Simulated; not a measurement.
Fe(C5H4CH2OH)2 (C₁₂H₁₄FeO₂). The state is a singlet with charge 0. Geometry PBE-D4/def2-SVP; atoms count from 1.

Cartesian coordinates in Å:
```
C -1.365 -1.273 -0.766
C -2.714 -1.656 -0.232
C -1.104 -0.282 -1.784
C 0.305 -0.283 -2.066
C 0.926 -1.280 -1.234
C -0.103 -1.898 -0.441
C 1.387 1.217 0.815
C 2.865 1.279 0.561
C 0.386 2.070 0.219
C -0.890 1.739 0.792
C -0.688 0.687 1.754
C 0.715 0.372 1.777
Fe -0.043 0.105 -0.092
O -3.442 -2.480 -1.135
O 3.484 2.378 1.219
H -2.590 -2.134 0.771
H -3.335 -0.749 -0.080
H -2.858 -3.227 -1.365
H -1.858 0.371 -2.243
H 0.822 0.377 -2.774
H 1.998 -1.514 -1.199
H 0.046 -2.683 0.313
H 3.328 0.301 0.843
H 3.059 1.425 -0.522
H 3.226 2.323 2.158
H 0.574 2.825 -0.555
H -1.853 2.192 0.525
H -1.470 0.200 2.350
H 1.193 -0.404 2.390
```

Single mean-field runs in def2-TZVP are fitted with def2-universal-jkfit. The restricted singlet is unstable towards broken spin symmetry in Hartree–Fock (as tested in another run); at PBE0-D4/def2-TZVP this wasn't settled.

Q: Estimate the Mulliken populations from the PBE0/def2-TZVP orbitals of the program.

A: 
```
atom  charge (e)  d electrons
  C1        0.15            –
  C2       -0.10            –
  C3       -0.17            –
  C4       -0.18            –
  C5       -0.16            –
  C6       -0.20            –
  C7        0.15            –
  C8       -0.10            –
  C9       -0.17            –
 C10       -0.18            –
 C11       -0.16            –
 C12       -0.20            –
Fe13        0.20         6.79
 O14       -0.43            –
 O15       -0.43            –
 H16        0.10            –
 H17        0.11            –
 H18        0.31            –
 H19        0.12            –
 H20        0.12            –
 H21        0.12            –
 H22        0.12            –
 H23        0.10            –
 H24        0.11            –
 H25        0.31            –
 H26        0.12            –
 H27        0.12            –
 H28        0.12            –
 H29        0.12            –
```
Mulliken values depend strongly on the basis.

Q: And the Mayer bond orders between heavy atoms (over 0.3)?

A: C1–Fe13 0.33 (2.03 Å); C3–Fe13 0.48 (2.03 Å); C4–Fe13 0.47 (2.04 Å); C5–Fe13 0.49 (2.04 Å); C6–Fe13 0.47 (2.03 Å); C7–Fe13 0.33 (2.03 Å); C9–Fe13 0.48 (2.03 Å); C10–Fe13 0.47 (2.04 Å); C11–Fe13 0.49 (2.04 Å); C12–Fe13 0.47 (2.03 Å); C1–C2 0.98 (1.50 Å); C1–C3 1.10 (1.44 Å); C1–C6 1.15 (1.45 Å); C2–O14 1.02 (1.42 Å); C3–C4 1.24 (1.44 Å); C4–C5 1.25 (1.44 Å); C5–C6 1.25 (1.44 Å); C7–C8 0.98 (1.50 Å); C7–C9 1.11 (1.44 Å); C7–C12 1.15 (1.45 Å); C8–O15 1.02 (1.42 Å); C9–C10 1.24 (1.44 Å); C10–C11 1.25 (1.44 Å); C11–C12 1.25 (1.44 Å).
